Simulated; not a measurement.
Compare A (`FCOB[SiH3]`) with its isomer B (`CB(F)O[SiH3]`).

Computed with an electronic-structure code on PBE0-D4/def2-TZVP structures; ΔE is electronic, products minus reactants. CCSD(T)/CBS adds triple-zeta CCSD(T) − MP2 to the extrapolated MP2 energy (def2 sets, frozen cores). Functionals use def2-TZVPP. B3LYP here is the variant with VWN-RPA as its local correlation; programs differ in this. One conformer a species, not always the lowest.

Task: Which is lower in electronic energy at CCSD(T)/CBS, and by how much? (Estimate.)

Result: The calculation gave: B, by 101.2 kcal/mol.

Task: Give E(B) − E(A) in kcal/mol with CCSD(T)/def2-TZVPP, PBE0-D4, B3LYP, MP2/def2-TZVPP, LDA (SPW92), ωB97M-V, CCSD(T)/def2-SVP. (An estimate is asked.)

Result: the program gave: CCSD(T)/def2-TZVPP -100.0, PBE0-D4 -96.7, B3LYP -99.4, MP2/def2-TZVPP -104.6, LDA (SPW92) -94.6, ωB97M-V -100.5, CCSD(T)/def2-SVP -96.4. None reverses the order clearly.

Task: Does the order hold for the free energy at 298.15 K (harmonic terms from PBE0-D4)? (Estimate.)

Result: The calculation gave: Yes: G(B) − G(A) = -101.5 kcal/mol, for one conformer each. Modes under 60 cm⁻¹, often nearly free rotors, make the harmonic entropy too high.

Largest T1 diagnostic: 0.014.

Leaving LDA and LC-ωPBE aside and taking each functional with its dispersion term where it has one, the values, not all of them listed here, spread over 10.1 kcal/mol, from BHLYP-D4 to revPBE-D4. LDA lies −1.2 kcal/mol from PBE without D4. From r2SCAN to r2SCAN0 (25 % exact exchange), in def2-TZVPP and without D4, E(B) − E(A) moves by −1.8 kcal/mol.

Wall-clock times of runs on species here (11 atoms): revPBE-D4/def2-TZVPP single point (2 runs), 1.6 to 1.9 s each; PBE0-D4/def2-TZVPP single point (2 runs), 1.9 to 2.8 s each; LC-wPBE/def2-TZVPP single point, 3.7 s; B97M-V/def2-TZVPP single point (2 runs), 5 to 9.5 s each; PBE0-D4/def2-TZVP relaxation (2 runs), 61 to 75 s each; CCSD(T)/def2-TZVPP single point (2 runs), 2.2 to 2.6 min each. They ran on 4 threads of Arm Neoverse V1 or virtual AMD Turin. The hosts were shared, and the program was a development build.
